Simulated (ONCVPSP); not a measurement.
**thorium: ONCV pseudisation with BLYP, fully relativistic reference atom.**

```json
{
  "Element": "Th",
  "Generator": "ONCVPSP 4.0.1",
  "Type": "optimised norm-conserving Vanderbilt (ONCV)",
  "Functional": "BLYP",
  "Relativity": "fully relativistic",
  "Frozen core": "[Xe] 4f14 5d10",
  "Valence charge": "12",
  "Reference configuration": "6s2 6p6 6d2 7s2",
  "Partial waves": "6s+7s: rc 2.45 bohr, ncon 4, nbas 8, qcut 4 1/bohr, 2 projectors; 6p: rc 3.25 bohr, ncon 3, nbas 6, qcut 5.4 1/bohr, 2 projectors, debl 2.9 Ha; 6d: rc 4.00 bohr, ncon 4, nbas 8, qcut 3.5 1/bohr, 1 projector; f scattering state at 0.24 Ha: rc 3.95 bohr, ncon 4, nbas 9, qcut 3.1 1/bohr, 2 projectors, debl 0.5 Ha",
  "Local potential": "polynomial inside 2.05 bohr (lpopt 5, dvloc0 6 Ha)",
  "Core correction": "Teter function, fcfact 5, rcfact 1.1"
}
```

Open shells are filled in proportion to 2j + 1.

In the f channel the program set the typed energies aside and used -0.117, 0.383 Ha (j = l + 1/2; the other j can differ).

Poles of the logarithmic derivatives, all-electron (AE) and pseudo (PS). s: poles at -1.5, 3.1 (AE) and -1.5, 2.9 (PS) Ha. p3/2: poles at -0.7, 1.7 (AE) and -0.7, 1.7, 4.9 (PS) Ha. p1/2: poles at -1.0, 1.4, 4.8 (AE) and -1.0, 1.3, 4.5 (PS) Ha. d5/2: poles at 0.1, 1.5, 3.9 (AE) and 0.1, 1.3, 2.5 (PS) Ha. d3/2: poles at 0.0, 1.5, 3.8 (AE) and 0.0, 1.5, 3.4 (PS) Ha. f7/2: poles at -0.1, 1.0, 2.8 (AE) and -0.1, 1.1, 4.8 (PS) Ha. f5/2: poles at -0.1, 1.0, 2.8 (AE) and -0.1, 1.0, 4.7 (PS) Ha. Test radii: s 2.49, p3/2 3.29, p1/2 3.29, d5/2 4.06, d3/2 4.06, f7/2 4.01, f5/2 4.01 bohr.

- Cutoffs needed: 6.7 Ha and 12 Ha (the cutoffs (Ha) at which the residual kinetic energy of the hardest occupied pseudo-wave falls to 1 and 0.1 mHa per electron) The cutoffs count occupied waves only; projector 2 of the f channel, the hardest unoccupied one, needs 22 Ha at the loose tolerance.
- Ghost test: no bound ghost flagged; no localised positive-energy state flagged
- Largest excitation error: +40 meV (all-electron minus pseudo) for 6s2 6p6 6d2 7s0 7p2, out of 4 test configurations
- rms error of d²Exc/dni dnj: 6.42 mHa without and 3.70 mHa with the model core

Timing: the ONCVPSP run behind this took 9.9 s of wall time on one thread (processor not recorded).
